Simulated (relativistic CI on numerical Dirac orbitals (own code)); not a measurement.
# Electric-dipole lines of Lr41+

These numbers are calculated, not measured: Dirac-Coulomb-Breit CI, separate exchange-only KLI orbitals for each configuration, model QED (radiative potential, 1s self-energy scaled to tabulated hydrogen-like ionisation energies), unscaled Slater integrals (own radial code, finite nucleus).

Configuration list (outside the closed core [Kr] 4d10): 4f¹⁴5s², 4f¹⁴5s5p, 4f¹⁴5s5d, 4f¹⁴5s5f, 4f¹⁴5p5d, 4f¹⁴5s5g, 4f¹³5s²5p, 4f¹³5s²5d, 4f¹⁴5p², 4f¹³5p³, 4f¹³5p²5d, 4f¹⁴5d², 4f¹³5p5d², 4f¹³5d³, 4f¹⁴5f², 4f¹³5p5f², 4f¹³5d5f². Double excitations out of closed p, d and f shells are left out; levels of such configurations are missing from the list, as are those of other unlisted configurations, and high levels can miss mixing partners.

| λ vac (Å) | Lower | Upper | A (s⁻¹) | log gf | S velocity/length |
| --- | --- | --- | --- | --- | --- |
| 40.523 | 4f¹³5s²5p ³G4 [10] | 4f¹³5s²5d ³G°4 [45] | 1.48e+12 | 0.52 | 0.97 |
| 40.576 | 4f¹³5s²5p ³D3 [9] | 4f¹³5s²5d ³F°3 [43] | 1.91e+12 | 0.52 | 0.97 |
| 40.868 | 4f¹³5s²5p ³G3 [13] | 4f¹³5s²5d ³H°4 [47] | 2.49e+12 | 0.75 | 0.98 |
| 40.911 | 4f¹³5s²5p ³G4 [10] | 4f¹³5s²5d ³H°5 [42] | 2.50e+12 | 0.84 | 0.99 |
| 41.035 | 4f¹³5p³ ³G5 [57] | 4f¹³5p²5d ³H°6 [149] | 3.41e+12 | 1.05 | 1.01 |
| 41.078 | 4f¹³5s²5p ³D3 [9] | 4f¹³5s²5d ³P°2 [41] | 2.48e+12 | 0.50 | 0.99 |
| 41.094 | 4f¹⁴5p² ¹D2 [8] | 4f¹⁴5p5d ³F°3 [38] | 1.85e+12 | 0.52 | 1.01 |
| 41.326 | 4f¹⁴5p² ³P0 [4] | 4f¹⁴5p5d ³D°1 [18] | 3.25e+12 | 0.40 | 1.02 |
| 41.355 | 4f¹⁴5s5p ³P°1 [3] | 4f¹⁴5s5d ³D2 [12] | 2.34e+12 | 0.48 | 1.02 |
| 48.339 | 4f¹⁴5s5p ³P°2 [5] | 4f¹⁴5p² ³P2 [19] | 1.34e+12 | 0.37 | 1.02 |
| 49.138 | 4f¹⁴5s² ¹S0 [1] | 4f¹⁴5s5p ¹P°1 [6] | 1.94e+12 | 0.32 | 1.00 |
| 49.287 | 4f¹⁴5s5d ³D2 [12] | 4f¹⁴5p5d ³F°3 [38] | 1.82e+12 | 0.67 | 0.98 |
| 50.876 | 4f¹⁴5s5p ¹P°1 [6] | 4f¹⁴5p² ³P2 [19] | 1.57e+12 | 0.48 | 1.01 |
| 50.981 | 4f¹⁴5s5d ³D3 [15] | 4f¹⁴5p5d ³F°4 [39] | 1.56e+12 | 0.74 | 1.00 |
| 68.605 | 4f¹⁴5s5d ³D3 [15] | 4f¹⁴5s5f ³F°4 [33] | 7.62e+11 | 0.68 | 0.94 |
| 69.785 | 4f¹⁴5s5d ¹D2 [16] | 4f¹⁴5s5f ¹F°3 [34] | 7.62e+11 | 0.59 | 0.91 |
| 70.213 | 4f¹⁴5p² ³P2 [19] | 4f¹⁴5p5d ³D°3 [44] | 1.30e+12 | 0.83 | 0.98 |
| 71.008 | 4f¹⁴5s5p ³P°2 [5] | 4f¹⁴5s5d ³D3 [15] | 6.82e+11 | 0.56 | 1.00 |
| 71.199 | 4f¹³5s²5p ³G5 [23] | 4f¹³5s²5d ³H°6 [51] | 6.94e+11 | 0.84 | 0.95 |
| 72.854 | 4f¹⁴5p² ¹D2 [8] | 4f¹⁴5p5d ³F°3 [22] | 4.95e+11 | 0.44 | 1.00 |

Terms are leading LS components. Brackets give the number of a level in order of energy, since labels repeat. The list gives strong lines, with weight on those to low levels, among the lowest 200 of 3180 levels, so that lines to higher ones, which can be the strongest, are missing. Levels whose partners in the same complex of configurations lie outside the list can be far off, and so can their lines. Rates are taken at the computed energies, electric ones in the length gauge. A velocity-to-length ratio far from 1 marks an uncertain rate.

At this charge energies of transitions that change n are usually good to better than 1 %, and those within a shell (Δn = 0) to a few per cent.

LS names give the leading component of a level, which can be under half, so a name can repeat, a term be missing and a line seem to break the LS rules.

Timing: the run behind this took 4.5 s (wall time) on one thread of Arm Neoverse N1. The host was shared with other jobs.
